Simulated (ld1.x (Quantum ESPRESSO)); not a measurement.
# u(r) = r·R(r): atom against pseudo-atom (americium (Am))

Columns: radius, all-electron u(r) and pseudo u(r) of the 7p shell (level -1.19 eV) of americium in the configuration [Xe] 4f14 5d10 5f6 6s2 6p6 6d1 7s2 7p0; LDA (PZ), scalar-relativistic, PAW scheme, ld1.x (Quantum ESPRESSO) 7.5.

```
r (bohr)  all-electron   pseudo
   0.160       -0.0023   0.0174
   0.320        0.0471   0.0658
   0.480       -0.0926   0.1346
   0.640       -0.1007   0.2090
   0.800       -0.0109   0.2738
   0.960        0.0900   0.3163
   1.120        0.1597   0.3294
   1.280        0.1898   0.3122
   1.440        0.1860   0.2694
   1.600        0.1578   0.2095
   1.760        0.1138   0.1414
   1.920        0.0611   0.0727
   2.080        0.0046   0.0079
   2.240       -0.0521  -0.0518
   2.400       -0.1070  -0.1070
   2.560       -0.1586  -0.1586
   2.720       -0.2061  -0.2061
   2.880       -0.2492  -0.2492
   3.040       -0.2876  -0.2876
   3.200       -0.3215  -0.3215
   3.360       -0.3511  -0.3511
   3.520       -0.3764  -0.3764
   3.680       -0.3978  -0.3978
   3.840       -0.4155  -0.4155
   4.000       -0.4298  -0.4298
   4.160       -0.4410  -0.4410
```

**Question.** How many radial nodes do the two functions have?

**Answer.** The all-electron 7p function has n − l − 1 = 5 (the table is too coarse to show those close to the nucleus); the pseudo-wave has 1, since 1 lower shell of the same l stays in the valence.

**Question.** At about which radius was the pseudo-wave matched?

**Answer.** 2.50 bohr. The columns agree to 0.0005 from 2.24 bohr on; several derivatives are matched, so the curves merge somewhat inside the radius.

**Question.** Is the pseudo-wave norm-conserving?

**Answer.** No, it belongs to a PAW set: the norm inside the radius is not constrained, and the difference is carried by the augmentation charge.

Time and hardware: the calculation behind this took 1.5 s of wall time on one thread (processor not recorded).
